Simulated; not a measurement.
Values are calculated unless marked as measured or tabulated.
All-electron atom: the curium ion Cm81+ in [Ne] 3s2 3p3 (the NIST ground configuration).

Level of theory: non-relativistic Kohn-Sham, TPSS, spin-polarised, spherical densities, point nucleus; open shells are filled with parallel spins first (spin-orbit coupling, left out, can overturn this in heavy ions); meta-GGA in the generalised Kohn-Sham scheme; relativity is left out, which matters for an element this heavy (a radial shooting solver on a logarithmic mesh with Libxc functionals).

Energy parts (hartree):
part                       energy
total                 -19689.3223
kinetic                19688.6586
electron-nucleus      -40644.7036
Hartree                 1460.3317
exchange-correlation    -193.6089

Orbitals (lengths in bohr, moments of r in powers of bohr; <r^-3> diverges for s and p1/2; r(max) is where P^2 peaks):
orbital  occ.  eigenvalue (hartree)  <r^-3>   r(max)      <r>      <r^2>
1s up       1             -4312.773       -  0.01046  0.01574  0.0003308
1s down     1             -4312.234       -  0.01046  0.01574  0.0003308
2s up       1             -970.8451       -  0.05615  0.06501   0.004940
2s down     1             -970.5351       -  0.05616  0.06498   0.004935
2p up       3             -952.2462   32840  0.04341  0.05477   0.003615
2p down     3             -951.7125   32820  0.04343  0.05476   0.003614
3s up       1             -407.2869       -   0.1450   0.1513    0.02600
3s down     1             -405.4074       -   0.1452   0.1516    0.02608
3p up       3             -400.0432    8872   0.1350   0.1422    0.02327
3p down     0             -398.1327    8860   0.1351   0.1424    0.02333

The highest occupied level is 3p up at -10885.7 eV. The spin density at the nucleus is 28.48 e/bohr^3 (1s -20.66, 2s 2.28, 3s 46.86). The electron density at the nucleus is 6.391e+05 e/bohr^3.

Time and hardware: the run behind this took 0.06 s of wall time on one thread (processor not recorded).
